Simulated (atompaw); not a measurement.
## Cutoff test, Ra (Z = 88), PAW (atompaw)

```
Element                 : radium
Generator               : atompaw 4.2.0.5
Type                    : PAW
Functional              : PBE
Relativity              : scalar-relativistic
Frozen core             : [Xe] 4f14 5d10
Valence charge          : 10
Reference configuration : 6s2 6p6 6d0 7s2 7p0
Partial waves           : 6s (bound): rc 2.75 bohr; 7s (bound): rc 3.00 bohr; 6p (bound): rc 3.00 bohr; 7p (bound, empty): rc 3.00 bohr; 6d (bound, empty): rc 3.00 bohr; 6d channel at 0.7 Ry: rc 3.00 bohr
Local potential         : troulliermartins scheme with l = 3 at 0 Ry, radius 2.60 bohr
Core correction         : smooth core density matched at 1.70 bohr
Augmentation charge     : sinc compensation charge, radius 2.30 bohr; PAW radius 3.00 bohr; waves and projectors: custom polynom2 7 10 vanderbiltortho
```

The pseudo-atom Hamiltonian at the reference potential is diagonalised in spherical Bessel functions j_l(qr) that vanish at 20 bohr, with q² up to the cutoff. All-electron valence levels (Ry): 6s -2.5699, 7s -0.2412, 6p -1.2186, 7p -0.0741, 6d -0.0964.

Task: How do the lowest levels (Ry) of each channel move with the cutoff, and are there ghosts?

Result:

```tsv
cutoff (Ry)	s #1	s #2	s #3	p #1	p #2	d #1	f #1	f #2	Σ f·Δε (mRy)
8	-2.5638	-0.2409	0.0019	-1.2064	-0.0728	-0.0922	0.0831	0.1859	86.0
12	-2.5675	-0.2413	0.0018	-1.2159	-0.0737	-0.0958	0.0830	0.1848	21.3
21	-2.5711	-2.4484	-0.2411	-1.2180	-0.0739	-0.0963	0.0826	0.1802	6.2
30	-2.9088	-2.5697	-0.2412	-1.2184	-0.0740	-0.0963	0.0821	0.1732	1.9
45	-2.9856	-2.5699	-0.2412	-1.2185	-0.0740	-0.0964	0.0820	0.1708	0.5
55	-2.9863	-2.5699	-0.2412	-1.2185	-0.0740	-0.0964	0.0820	0.1708	0.4
400	-2.9875	-2.5699	-0.2412	-1.2186	-0.0740	-0.0964	0.0820	0.1708	0.0
```

Result: ghost state, extra bound levels that the all-electron valence spectrum of the same l lacks: s at -40.6 eV (a true bound ghost makes a file unfit for plane-wave use); 10 mRy is reached at 18 Ry and 1 mRy at 45 Ry.

Time and hardware: the atompaw run behind this took 7 s on one thread (processor not recorded).
